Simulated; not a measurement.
Reactions of CH$_{5}$BOSSi, SMILES `O=CSB[SiH3]`.

Gas-phase electronic energies from the program, PBE0-D4/def2-TZVP geometries. CCSD(T)/CBS adds triple-zeta CCSD(T) − MP2 to the extrapolated MP2 energy (def2 sets, frozen cores). Double bonds are as drawn, so ΔE can hold a change between cis and trans. DFT in def2-TZVPP. Each species was taken in one conformer, which may not be the lowest.

```csv
reaction,CCSD(T)/CBS(def2) (kJ/mol)
`O=CSB[SiH3]` + `BN[SiH2]F` → `BN([SiH3])[SiH2]F` + `BSC=O`,-57
`O=CSB[SiH3]` + `O[SiH](O)S` → `O[SiH](O)S[SiH3]` + `BSC=O`,-82
`O=CSB[SiH3]` + `S[SiH2]S` → `[SiH3]S[SiH2]S` + `BSC=O`,-82
`O=CSB[SiH3]` + `CO[SiH](O)F` → `CO[SiH](F)O[SiH3]` + `BSC=O`,-122
`O=CSB[SiH3]` + `BOC` → `COB[SiH3]` + `BSC=O`,3
`O=CSB[SiH3]` + `C=NC=N` → `C=N/C=N/[SiH3]` + `BSC=O`,?
`O=CSB[SiH3]` + `BN[SiH3]` → `[SiH3]BN[SiH3]` + `BSC=O`,?
`O=CSB[SiH3]` + `CC=N` → `C/C=N\[SiH3]` + `BSC=O`,-47
```

Fill in the missing values. (An estimate is asked.)

The program gave: `O=CSB[SiH3]` + `C=NC=N` → `C=N/C=N/[SiH3]` + `BSC=O`: -55.3 kJ/mol; `O=CSB[SiH3]` + `BN[SiH3]` → `[SiH3]BN[SiH3]` + `BSC=O`: +3.4 kJ/mol.

Largest T1 diagnostic: 0.018, for `BSC=O`.

Wall times of runs on species here: PBE0-D4/def2-TZVP vibrational analysis (12 runs), 28 s to 2.9 min each. They ran on 2 to 4 threads of various Arm Neoverse and Intel Xeon processors (where recorded). Some shared hosts; development build.
